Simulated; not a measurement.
Cm76+, configuration [Ar] 3d2. Method: Dirac Kohn-Sham, LDA (Slater exchange, Perdew-Wang correlation), spin-unpolarised, spherical densities, finite nucleus; open shells fill j = l - 1/2 first; Fermi nuclear charge, rms radius 5.8153 fm; computed with a radial shooting solver on a logarithmic mesh with Libxc functionals.

Normalised radial functions P(r) = r R(r) (large component), r in bohr:

```
   r/bohr * 3p1/2, o 3d3/2 (the largest magnitude, 3.06, reaches the edge; | marks zero, & curves that meet)
0.0006575                             o*
0.0009349                             o*
 0.001319                             o *
 0.001875                             o *
 0.002645                             o  *
 0.003761                             o   *
 0.005305                             o     *
 0.007543                             o       *
  0.01073                             |o         *
  0.01513                             | o           *
  0.02151                             |   o            *
  0.03035                             |      o       *
  0.04315                             |       *    o
  0.06086                      *      |                   o
  0.08654       *                     |                         o
   0.1231  *                          |                        o
   0.1736           *                 |               o
   0.2468                       *     |     o
   0.3482                            *|o
    0.495                             &
   0.6983                             &
```

3p1/2: eigenvalue -11586.3 eV, 1 radial node at r = 0.0524 bohr, <r> = 0.122 bohr, 90 % of the charge inside 0.185 bohr. 3d3/2: eigenvalue -9931.7 eV, 0 radial nodes, <r> = 0.118 bohr, 90 % of the charge inside 0.181 bohr.

Run time: the calculation behind this took 0.09 s of wall time on one thread (processor not recorded).
